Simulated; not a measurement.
`C=CSBO` + `[SiH3]N[SiH3]` → `OBN([SiH3])[SiH3]` + `C=CS`  (ligand exchange at a B–S bond)

Program: an electronic-structure code. Geometries: PBE0-D4/def2-TZVP. ΔE: electronic, gas phase. CCSD(T)/CBS adds triple-zeta CCSD(T) − MP2 to the extrapolated MP2 energy (def2 sets, frozen cores). This one scheme is used for every species. Functionals use def2-TZVPP. B3LYP here is the variant with VWN-RPA as its local correlation; programs differ in this. One conformer a species, not always the lowest.

```
             level  ΔE (kcal/mol)  difference from CCSD(T)/CBS
            PBE-D4           -8.8                          1.7
         r2SCAN-D4           -9.9                          0.6
           PBE0-D4           -9.5                          1.0
          B3LYP-D4          -10.1                          0.4
           ωB97X-V          -10.4                          0.1
           ωB97M-V          -11.0                         -0.5
            B2PLYP           -9.9                          0.6
               PBE           -8.3                          2.2
            r2SCAN           -9.8                          0.7
              PBE0           -9.1                          1.4
             B3LYP           -9.5                          1.0
     HF/def2-TZVPP          -11.3                         -0.8
    MP2/def2-TZVPP          -10.5                          0.0
SCS-MP2/def2-TZVPP          -10.8                         -0.3
   CCSD/def2-TZVPP          -11.2                         -0.7
CCSD(T)/def2-TZVPP          -10.9                         -0.4
     HF/def2-QZVPP          -11.5                         -1.0
    MP2/def2-QZVPP          -10.3                          0.2
SCS-MP2/def2-QZVPP          -10.6                         -0.1
      HF/CBS(def2)          -11.5                         -1.0
     MP2/CBS(def2)          -10.1                          0.4
    CCSD/CBS(def2)          -10.8                         -0.3
       CCSD(T)/CBS          -10.5                            0
```

Largest T1 diagnostic among the species: 0.014.

From PBE to PBE0 (25 % exact exchange), in def2-TZVPP and without D4, ΔE moves by −0.8 kcal/mol.

CCSD(T)/CBS has its own doubt, a few kJ/mol and more with outer-core shells, so smaller differences from it don't rank the levels.

Wall-clock times of runs on species here (7 to 13 atoms): PBE-D4/def2-TZVPP single point (4 runs), 0.7 to 3.6 s each on 2 to 4 threads; B97M-V/def2-TZVPP single point (2 runs), 1.8 to 11 s each on 2 to 4 threads; MP2/def2-QZVPP single point (2 runs), 20 to 38 s each on 4 threads; CCSD(T)/def2-QZVPP single point (2 runs), 17 s to 5.6 min each on 2 to 4 threads, plus one NVIDIA H100 GPU for one of the runs. They ran on Arm Neoverse V1 or Intel Xeon Platinum 8488C (where recorded). Some hosts and some GPUs were shared with other jobs. The program was a development build.
